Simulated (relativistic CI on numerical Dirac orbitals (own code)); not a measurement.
# No³⁺: resonant inelastic scattering at the M4,5 edge

Computed with this model: Dirac-Coulomb-Breit CI, separate exchange-only KLI orbitals for each configuration, QED by a radiative potential, Kramers-Heisenberg scattering through one core-hole configuration in a parametric crystal field, unscaled Slater integrals; configurations [Rn] 5f13 → [Ar] 3d9 4s2 4p6 4d10 4f14 5s2 5p6 5d10 5f14 6s2 6p6; 10 K; core-hole width 3 eV; summed over polarisations. Incident energies are the highest absorption maxima for each field (at most a few, so the weaker spin-orbit partner edge can be absent), on the computed scale of the free ion. Intensities are in per cent of the strongest line above 0.02 eV; levels within 1 cm⁻¹ are merged; final levels count from the ground level, the first row holds all elastic scattering, lines under 0.4 are left out and each table stops after 24 rows. The scale of the Slater integrals is a model choice and moves the terms in proportion.

Field parameters in Wybourne normalisation. The field is a parameter set, without covalency.

S is read from ⟨S²⟩ = S(S + 1).

D3d, B20 = 2090, B40 = 1410, B43 = -4750, B60 = -930, B63 = 630, B66 = -560 cm⁻¹:

```tsv
Final level (eV)	Degeneracy	Irrep	S	4741 eV
0.000	2	Γ4	0.50	164.2
0.113	2	Γ5+Γ6	0.50	100.0
0.203	2	Γ4	0.50	46.8
0.305	2	Γ4	0.50	31.0
2.307	2	Γ4	0.50	7.3
2.448	2	Γ5+Γ6	0.50	7.9
2.562	2	Γ4	0.50	5.8
```

C2v, B20 = 1130, B22 = 790, B40 = 150, B42 = -1090, B44 = -240, B60 = -1550, B62 = -810, B64 = 490, B66 = 230 cm⁻¹:

```json
{"Final level (eV)": "0.000", "Degeneracy": "2", "S": "0.50", "4740.9 eV": "229.6"}
{"Final level (eV)": "0.007", "Degeneracy": "2", "S": "0.50", "4740.9 eV": "222.0"}
{"Final level (eV)": "0.094", "Degeneracy": "2", "S": "0.50", "4740.9 eV": "100.0"}
{"Final level (eV)": "0.118", "Degeneracy": "2", "S": "0.50", "4740.9 eV": "51.0"}
{"Final level (eV)": "2.278", "Degeneracy": "2", "S": "0.50", "4740.9 eV": "14.8"}
{"Final level (eV)": "2.330", "Degeneracy": "2", "S": "0.50", "4740.9 eV": "10.4"}
{"Final level (eV)": "2.392", "Degeneracy": "2", "S": "0.50", "4740.9 eV": "6.2"}
```

D3d, B20 = 2970, B40 = -2450, B43 = -3390, B60 = -1290, B63 = 1250, B66 = -340 cm⁻¹:

| Final level (eV) | Degeneracy | Irrep | S | 4740.9 eV |
| --- | --- | --- | --- | --- |
| 0.000 | 2 | Γ4 | 0.50 | 293.9 |
| 0.015 | 2 | Γ5+Γ6 | 0.50 | 197.4 |
| 0.086 | 2 | Γ4 | 0.50 | 100.0 |
| 0.277 | 2 | Γ4 | 0.50 | 40.3 |
| 2.293 | 2 | Γ4 | 0.50 | 13.6 |
| 2.310 | 2 | Γ5+Γ6 | 0.50 | 12.8 |
| 2.528 | 2 | Γ4 | 0.50 | 9.5 |

For the first field the strongest loss at the lowest incident energy is the level at 0.11 eV (S = 0.50, against 0.50 in the thermal ground state).
